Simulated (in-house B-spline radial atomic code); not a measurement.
What moves the levels of the francium ion Fr⁺ ([Xe] 4f14 5d10 6s2 6p6)? Computed with a radial B-spline atomic code at the basis-set limit: Dirac-Hartree-Fock, average of configuration, Fermi nucleus of rms radius 5.5505 fm.

Baseline run (computed): total energy -24308.2146 hartree, 1s1/2 at -3742.776 hartree, 6p3/2 at -20.385 eV with <r> = 2.32 bohr.

Changing the nucleus:

| nucleus | ΔE (eV) |
| --- | --- |
| Fermi nucleus of rms radius 5.556 fm, A = 203 | 0.409 |
| Fermi nucleus of rms radius 5.5609 fm, A = 205 | 0.774 |
| Fermi nucleus of rms radius 5.572 fm, A = 207 | 1.6 |
| Fermi nucleus of rms radius 5.5729 fm, A = 208 | 1.67 |
| Fermi nucleus of rms radius 5.5799 fm, A = 209 | 2.19 |
| Fermi nucleus of rms radius 5.5818 fm, A = 210 | 2.33 |
| Fermi nucleus of rms radius 5.5882 fm, A = 211 | 2.81 |
| Fermi nucleus of rms radius 5.5915 fm, A = 212 | 3.05 |
| Fermi nucleus of rms radius 5.5977 fm, A = 213 | 3.52 |
| Fermi nucleus of rms radius 5.6688 fm, A = 220 | 8.85 |
| Fermi nucleus of rms radius 5.679 fm, A = 221 | 9.61 |
| Fermi nucleus of rms radius 5.689 fm, A = 222 | 10.4 |
| Fermi nucleus of rms radius 5.6951 fm, A = 223 | 10.8 |
| Fermi nucleus of rms radius 5.7061 fm, A = 224 | 11.7 |
| Fermi nucleus of rms radius 5.7112 fm, A = 225 | 12 |
| Fermi nucleus of rms radius 5.719 fm, A = 226 | 12.6 |
| Fermi nucleus of rms radius 5.7335 fm, A = 227 | 13.7 |
| Fermi nucleus of rms radius 5.7399 fm, A = 228 | 14.2 |

A larger nucleus binds the electrons less, roughly as the density at the nucleus times the change of the nuclear <r²>. The reference is A = 202.

Run times: 19 timed runs behind this needed 1.9 to 2.1 s of wall time each (median 1.9 s), on one thread (processor not recorded).
